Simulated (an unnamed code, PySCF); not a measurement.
This doublet lies 0.39 eV above the relaxed quartet at the level B3LYP-D3(BJ)/def2-TZVP // PBE-D3(BJ)/def2-SVP (PySCF); other levels give the other order.

Species: [Co(formamidinato)2] (charge 0, multiplicity 2).

Task: Give a relaxed geometry from PBE-D3(BJ)/def2-SVP in the unnamed code.

Result: Several could match; the one computed here: the end point of this relaxation, one of several conformers.
Cartesian coordinates (Å) in one orientation:
```xyz
13

Co     0.000     0.000     0.000
C      1.634     1.685    -0.086
N      1.078     1.087    -1.137
N      1.107     1.169     1.022
H      2.411     2.484    -0.127
H      1.340     1.332    -2.092
H      1.394     1.486     1.947
C     -1.634    -1.685     0.086
N     -1.107    -1.169    -1.022
N     -1.078    -1.087     1.137
H     -2.411    -2.484     0.127
H     -1.394    -1.486    -1.947
H     -1.340    -1.332     2.091
```
